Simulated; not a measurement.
Basis sets compared for cis-TiMe2(acac)2 (C12H20O4Ti). Total charge 0; singlet. Geometry PBE-D4/def2-SVP. The program on 2 threads of AMD EPYC 7R13 on a shared host and a share (18 GiB) of an NVIDIA H100 80GB HBM3; times are rough, and most runs start from earlier orbitals.

```tsv
atom	x (Å)	y (Å)	z (Å)
Ti1	-0.106	1.287	0.379
C2	0.098	2.561	-1.283
H3	-0.535	3.446	-1.055
H4	-0.218	2.107	-2.240
H5	1.167	2.861	-1.337
C6	-0.513	2.692	1.874
H7	-1.511	3.155	1.728
H8	0.265	3.486	1.862
H9	-0.487	2.189	2.866
O10	0.462	-0.201	-1.242
C11	1.505	-0.898	-1.317
C12	1.613	-1.897	-2.453
C13	2.616	-0.784	-0.407
C14	2.690	0.175	0.598
C15	3.902	0.310	1.481
O16	1.734	1.025	0.846
H17	2.095	-2.840	-2.128
H18	0.608	-2.101	-2.865
H19	2.242	-1.469	-3.263
H20	3.479	-1.449	-0.553
H21	4.692	-0.421	1.232
H22	3.601	0.181	2.541
H23	4.311	1.338	1.392
O24	-1.991	1.057	-0.263
C25	-2.738	0.030	-0.450
C26	-3.998	0.270	-1.242
C27	-2.448	-1.243	0.083
C28	-1.364	-1.438	0.967
C29	-1.198	-2.737	1.715
O30	-0.491	-0.533	1.210
H31	-4.632	-0.631	-1.324
H32	-4.577	1.092	-0.772
H33	-3.722	0.620	-2.258
H34	-3.154	-2.066	-0.089
H35	-1.949	-3.495	1.429
H36	-1.272	-2.545	2.805
H37	-0.178	-3.134	1.534
```

Single mean-field runs in def2-TZVP are fitted with def2-universal-jkfit.

Binding counts from free atoms (Ti triplet, C triplet, H doublet, O triplet) in the same basis, without a counterpoise term.

| level | functions | energy (Eh) | HOMO (eV) | LUMO (eV) | binding per atom (eV) | wall time |
| --- | --- | --- | --- | --- | --- | --- |
| PBE-D4/def2-SVP | 355 | -1618.0414 | -5.05 | -2.66 | 4.71 | 6 s |
| PBE0-D4/def2-SVP | 355 | -1618.0940 | -6.39 | -1.76 | 4.58 | 6.5 s |

(1) Estimate the rows for PBE-D4/def2-TZVP (with forces), PBE0-D4/def2-TZVP.

Answers

(1) 
| level | functions | energy (Eh) | HOMO (eV) | LUMO (eV) | binding per atom (eV) | wall time |
| --- | --- | --- | --- | --- | --- | --- |
| PBE-D4/def2-TZVP (with forces) | 661 | -1619.0007 | -5.16 | -2.77 | – | 5.5 s |
| PBE0-D4/def2-TZVP | 661 | -1619.0440 | -6.43 | -1.82 | 4.52 | 4.7 s |
